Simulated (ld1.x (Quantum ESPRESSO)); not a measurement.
PBE RRKJ dataset for barium, scalar-relativistic all-electron reference.

```json
{"Element": "barium (Ba)", "Generator": "ld1.x (Quantum ESPRESSO) 7.5", "Type": "norm-conserving RRKJ (Kleinman–Bylander form)", "Functional": "PBE", "Relativity": "scalar-relativistic", "Frozen core": "[Kr] 4d10 5s2", "Valence charge": "8", "Reference configuration": "5p6 5d0 6s1 6p0 (charge +1)", "Partial waves": "6s (bound): rc 3.75 bohr; 5d (bound, empty): rc 2.95 bohr; 5p (bound): rc 2.00 bohr", "Local potential": "the p channel", "Core correction": "a·sin(br)/r model core inside 1.70 bohr"}
```

All-electron outer shells of the reference configuration (PBE, scalar-relativistic, ld1.x):

```tsv
shell	level (eV)	outermost node (bohr)	outermost maximum (bohr)
5s	-39.34	0.80	1.47
5p	-24.36	0.86	1.67
6s	-7.58	1.95	3.86
5d	-7.07	1.00	2.40
6p	-4.99	2.32	4.83
```

Q: Does the generator finish with these settings?

A: No. ld1.x (Quantum ESPRESSO) 7.5 stopped with "compute_chi: n is too large": the Bessel-function wave could not be built (negative determinant in compute_phi), and the routine for χ then failed on it.

Timing: the calculation behind this lasted 0.13 s of wall time on one thread (processor not recorded).
